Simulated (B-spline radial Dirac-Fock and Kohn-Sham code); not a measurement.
## Scattering functions of Lr¹⁶⁺

System: Lr¹⁶⁺, configuration 1s2 2s2 2p6 3s2 3p6 3d10 4s2 4p6 4d10 4f14 5s2 5p6 5d10 5f7 6s2.

Input file task.json (cfg lists n, l and occupation; rrms is the nuclear radius in fm):

```json
{"items": [{
  "Z": 103,
  "q": 16,
  "cfg": [[1, 0, 2], [2, 0, 2], [2, 1, 6], [3, 0, 2], [3, 1, 6], [3, 2, 10], [4, 0, 2], [4, 1, 6], [4, 2, 10], [4, 3, 14], [5, 0, 2], [5, 1, 6], [5, 2, 10], [5, 3, 7], [6, 0, 2]],
  "A": 266,
  "rrms": 5.9465,
  "do": ["scatter"],
  "s": [0.0, 0.09, 0.1, 0.13, 0.16, 0.19, 0.23, 0.28, 0.35, 0.42, 0.52, 0.63, 0.77, 0.94, 1.15, 1.4, 1.72, 2.1, 2.56, 3.13, 3.82, 4.67, 5.7],
  "pz": [0, 0.1, 0.2, 0.3, 0.4, 0.5, 0.6, 0.8, 1.0, 1.2, 1.4, 1.6, 1.8, 2.0, 2.5, 3.0, 4.0, 5.0, 7.0, 10.0, 15.0, 20.0, 30.0, 40.0, 60.0, 100.0],
  "hv_scatter": [2000, 8047.8, 17479.3, 30000, 50000, 200000, 500000, 1000000]
}]}
```

Command: `python xray_run.py task.json out`

The computed values come from a radial B-spline solver: relativistic Hartree-Fock (Dirac-Fock) wave functions, averaged over the configuration. f₀ is the Fourier transform of the spherical electron density, S the Waller-Hartree incoherent function, and s = sin θ/λ. The electron scattering factor follows from the Mott-Bethe formula f_e = 0.023934 Å⁻¹·(Z − f₀)/s².

| s (Å⁻¹) | f₀ | S | f_e (Å) |
| --- | --- | --- | --- |
| 0 | 87.000 | 0.000 | – |
| 0.09 | 85.880 | 1.034 | 50.586 |
| 0.1 | 85.622 | 1.267 | 41.592 |
| 0.13 | 84.699 | 2.079 | 25.918 |
| 0.16 | 83.566 | 3.037 | 18.169 |
| 0.19 | 82.244 | 4.107 | 13.761 |
| 0.23 | 80.224 | 5.645 | 10.305 |
| 0.28 | 77.368 | 7.647 | 7.825 |
| 0.35 | 72.959 | 10.423 | 5.869 |
| 0.42 | 68.343 | 13.061 | 4.702 |
| 0.52 | 61.878 | 16.608 | 3.640 |
| 0.63 | 55.443 | 20.349 | 2.868 |
| 0.77 | 48.645 | 24.909 | 2.194 |
| 0.94 | 42.325 | 29.994 | 1.643 |
| 1.15 | 36.522 | 35.616 | 1.203 |
| 1.4 | 31.147 | 41.369 | 0.877 |
| 1.72 | 25.504 | 47.072 | 0.627 |
| 2.1 | 20.290 | 52.215 | 0.449 |
| 2.56 | 16.183 | 57.378 | 0.317 |
| 3.13 | 13.416 | 62.799 | 0.219 |
| 3.82 | 11.253 | 67.830 | 0.150 |
| 4.67 | 8.877 | 72.026 | 0.103 |
| 5.7 | 6.678 | 75.443 | 0.071 |

f₀ starts at the number of electrons, 87, and has fallen to half at s ≈ 0.91 Å⁻¹. The sum of ⟨r²⟩ over the electrons is 19.03 bohr². For an ion f_e diverges as s goes to zero, because of the net charge.
